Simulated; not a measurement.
The same substitution along the group B, Al, Ga, In.

Program: an electronic-structure code. Geometries: PBE0-D4/def2-TZVP. ΔE: electronic, gas phase. CBS: MP2 limit from def2 TZ/QZ plus the TZ coupled-cluster correction, frozen cores. This one scheme is used for every species. DFT in def2-TZVPP. def2 core potentials past Kr. For Ga, In outer-core shells are correlated without core-valence functions, which leaves a few kJ/mol of doubt a bond. Scalar relativity is left out up to krypton. Each species was taken in one conformer, which may not be the lowest.

```json
{"reaction": "`COB(N)N` + `C=C[Si](N)(O)Cl` → `C=C[Si](N)(Cl)OC` + `NB(N)O`", "CCSD(T)/CBS(def2) (eV)": "0.00"}
{"reaction": "`C[O][Al]([NH2])[NH2]` + `C=C[Si](N)(O)Cl` → `C=C[Si](N)(Cl)OC` + `[NH2][Al]([NH2])[OH]`", "CCSD(T)/CBS(def2) (eV)": "-0.11"}
{"reaction": "`C[O][Ga]([NH2])[NH2]` + `C=C[Si](N)(O)Cl` → `C=C[Si](N)(Cl)OC` + `[NH2][Ga]([NH2])[OH]`", "CCSD(T)/CBS(def2) (eV)": "-0.10"}
{"reaction": "`C[O][In]([NH2])[NH2]` + `C=C[Si](N)(O)Cl` → `C=C[Si](N)(Cl)OC` + `[NH2][In]([NH2])[OH]`", "CCSD(T)/CBS(def2) (eV)": "?"}
```

**Question.** Fill in the missing values. (Best estimate.)

**Answer.** Computed: `C[O][In]([NH2])[NH2]` + `C=C[Si](N)(O)Cl` → `C=C[Si](N)(Cl)OC` + `[NH2][In]([NH2])[OH]`: -0.10 eV.

Largest T1 diagnostic: 0.015, for `[NH2][In]([NH2])[OH]`.

Wall-clock times of runs on species here (9 to 15 atoms): PBE0-D4/def2-TZVPP single point (10 runs), 1.9 to 12 s each on 2 to 4 threads, plus one NVIDIA H100 GPU for 2 of the runs; PBE0-D4/def2-TZVP vibrational analysis (8 runs), 79 s to 8.5 min each on 2 to 4 threads. They ran on various AMD EPYC, Arm Neoverse and Intel Xeon processors (where recorded). Some hosts and some GPUs were shared, and the program was a development build.
